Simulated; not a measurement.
Reactions of `C#CC([SiH3])[SiH3]`.

Calculated with an electronic-structure code (gas phase, PBE0-D4/def2-TZVP geometries, no zero-point term in ΔE). CCSD(T)/CBS adds triple-zeta CCSD(T) − MP2 to the extrapolated MP2 energy (def2 sets, frozen cores). This one scheme is used for every species. Functionals use def2-TZVPP. Each species was taken in one conformer, which may not be the lowest.

```tsv
reaction	PBE0-D4 (kcal/mol)	PBE-D4 (kcal/mol)	ωB97M-V (kcal/mol)	B2PLYP (kcal/mol)
`C#CC([SiH3])[SiH3]` + `[OH][Al]([SH])[SH]` → `[SiH3][O][Al]([SH])[SH]` + `C#CC[SiH3]`	-23.2	-21.6	-25.0	-27.0
`C#CC([SiH3])[SiH3]` + `BO` → `BOC([SiH3])[SiH3]` + `C#C`	25.6	24.3	23.6	23.8
`C#CC([SiH3])[SiH3]` + `CO[Si](O)(O)O` → `CO[Si](O)(O)O[SiH3]` + `C#CC[SiH3]`	-23.4	-22.0	-25.4	-26.9
`C#CC([SiH3])[SiH3]` + `O[SiH](F)F` → `F[SiH](F)O[SiH3]` + `C#CC[SiH3]`	-21.3	-19.9	-23.2	-25.2
`C#CC([SiH3])[SiH3]` + `C[N]1[CH2][AlH]1` → `C[N]1[AlH][CH]1[SiH3]` + `C#CC[SiH3]`	-0.2	-0.3	-0.1	-0.3
`C#CC([SiH3])[SiH3]` + `OC[SiH2]S` → `[SiH3]OC[SiH2]S` + `C#CC[SiH3]`	-17.9	-17.3	-19.7	-21.5
`C#CC([SiH3])[SiH3]` + `N=CF` → `F/C=N/[SiH3]` + `C#CC[SiH3]`	-9.3	-9.1	-10.3	-12.0
```

(1) Give the CCSD(T)/CBS values in the same order. (Estimate.)

Largest T1 diagnostic: 0.015, for `C[N]1[CH2][AlH]1`.

Results:

(1) Computed: -25.1, 23.8, -25.4, -23.5, -0.2, -19.7, -9.8 kcal/mol.

Wall times of runs on species here (4 to 15 atoms): PBE-D4/def2-TZVPP single point (17 runs), 0.4 to 4.2 s each on 2 to 4 threads, plus one NVIDIA H100 GPU for one of the runs; PBE0-D4/def2-TZVP vibrational analysis (15 runs), 6 s to 4.9 min each on 2 to 4 threads. They ran on various AMD EPYC, Arm Neoverse and Intel Xeon processors (where recorded). Some hosts and some GPUs were shared, and the program was a development build.
